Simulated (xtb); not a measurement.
H$_{4}$F$_{4}$Ga$_{2}$N$_{2}$, singlet, geometry from GFN2-xTB (such geometries of metal compounds can be far from the true shape); GFN0-xTB in xtb 6.7.1.

Input for xtb:
```
$ xtb mol.xyz --gfn 0 --json

# file mol.xyz
12

Ga     1.37827249    -0.04472846    -0.00935984
Ga    -1.37827249     0.04472846     0.00935984
N      0.04647022     1.43608524    -0.01979236
H      0.06017003     2.03189541    -0.84967820
H      0.07205032     2.05415564     0.79336359
F      2.25330853    -0.05244563     1.48518667
F      2.23161052    -0.09310143    -1.51564374
N     -0.04647022    -1.43608524     0.01979236
H     -0.07205032    -2.05415564    -0.79336359
H     -0.06017003    -2.03189541     0.84967820
F     -2.23161052     0.09310143     1.51564374
F     -2.25330853     0.05244563    -1.48518667
```

Question: What does xtb print? Leave out banner, timings and long lists.

Answer: 
```
   ID    Z sym.   atoms
    1   31 Ga     1, 2
    2    7 N      3, 8
    3    1 H      4, 5, 9, 10
    4    9 F      6, 7, 11, 12

           -------------------------------------------------
          |                Calculation Setup                |
           -------------------------------------------------

           -------------------------------------------------
          |                 G F N 0 - x T B                 |
           -------------------------------------------------

          ...................................................
          :                      SETUP                      :
          :.................................................:
          :  # basis functions                  52          :
          :  # atomic orbitals                  50          :
          :  # shells                           26          :
          :  # electrons                        48          :
          :  electronic temp.          300.0000000     K    :
          :  accuracy                    1.0000000          :
          :  -> integral cutoff          0.2500000E+02      :
          :  -> integral neglect         0.1000000E-07      :
          ...................................................

         :::::::::::::::::::::::::::::::::::::::::::::::::::::
         ::                     SUMMARY                     ::
         :::::::::::::::::::::::::::::::::::::::::::::::::::::
         :: total energy             -26.188582201001 Eh    ::
         :: gradient norm              0.013378035756 Eh/a0 ::
         :: HOMO-LUMO gap              6.135853536304 eV    ::
         ::.................................................::
         :: H0 energy                -26.003737737936 Eh    ::
         :: repulsion energy           0.100835138582 Eh    ::
         :: electrostat energy        -0.281633186418 Eh    ::
         :: -> Gsolv                   0.000000000000 Eh    ::
         ::    -> Gsasa                0.000000000000 Eh    ::
         ::    -> Gshift               0.000000000000 Eh    ::
         :: dispersion energy         -0.004046415228 Eh    ::
         :: short-range corr.         -0.000000000000 Eh    ::
         :: add. restraining           0.000000000000 Eh    ::
         :: total charge               0.000000000000 e     ::
         :::::::::::::::::::::::::::::::::::::::::::::::::::::

           -------------------------------------------------
[...]
     2  31 Ga       3.744     0.850   231.069    33.288
     3   7 N        3.299    -0.882    44.854    10.028
     4   1 H        0.860     0.273     0.799     1.400
     5   1 H        0.860     0.273     0.799     1.400
     6   9 F        0.694    -0.257    11.906     3.976
     7   9 F        0.694    -0.257    11.906     3.976
     8   7 N        3.299    -0.882    44.854    10.028
     9   1 H        0.860     0.273     0.799     1.400
    10   1 H        0.860     0.273     0.799     1.400
    11   9 F        0.694    -0.257    11.906     3.976
    12   9 F        0.694    -0.257    11.906     3.976

 Mol. C6AA /au·bohr⁶  :       3554.714492
 Mol. C8AA /au·bohr⁸  :     198754.460778
 Mol. α(0) /au        :        108.136864

Wiberg/Mayer (AO) data.
largest (>0.10) Wiberg bond orders for each atom

 ---------------------------------------------------------------------------
     #   Z sym  total        # sym  WBO       # sym  WBO       # sym  WBO
 ---------------------------------------------------------------------------
     1  31 Ga   2.372 --     6 F    0.731     7 F    0.731     8 N    0.430
                             3 N    0.430
     2  31 Ga   2.372 --    12 F    0.731    11 F    0.731     3 N    0.430
                             8 N    0.430
     3   7 N    2.862 --     4 H    0.967     5 H    0.967     2 Ga   0.430
                             1 Ga   0.430
     4   1 H    0.972 --     3 N    0.967
     5   1 H    0.972 --     3 N    0.967
     6   9 F    0.748 --     1 Ga   0.731
     7   9 F    0.748 --     1 Ga   0.731
     8   7 N    2.862 --    10 H    0.967     9 H    0.967     1 Ga   0.430
                             2 Ga   0.430
     9   1 H    0.972 --     8 N    0.967
    10   1 H    0.972 --     8 N    0.967
    11   9 F    0.748 --     2 Ga   0.731
    12   9 F    0.748 --     2 Ga   0.731
 ---------------------------------------------------------------------------

Topologies differ in total number of bonds
Writing topology from bond orders to xtbtopo.mol

 dipole moment from electron density (au)
     X       Y       Z
   0.0000  -0.0000  -0.0000  total (Debye):    0.000

           -------------------------------------------------
          | TOTAL ENERGY              -26.188582201001 Eh   |
          | GRADIENT NORM               0.013378035756 Eh/α |
          | HOMO-LUMO GAP               6.135853536304 eV   |
           -------------------------------------------------

normal termination of xtb
```
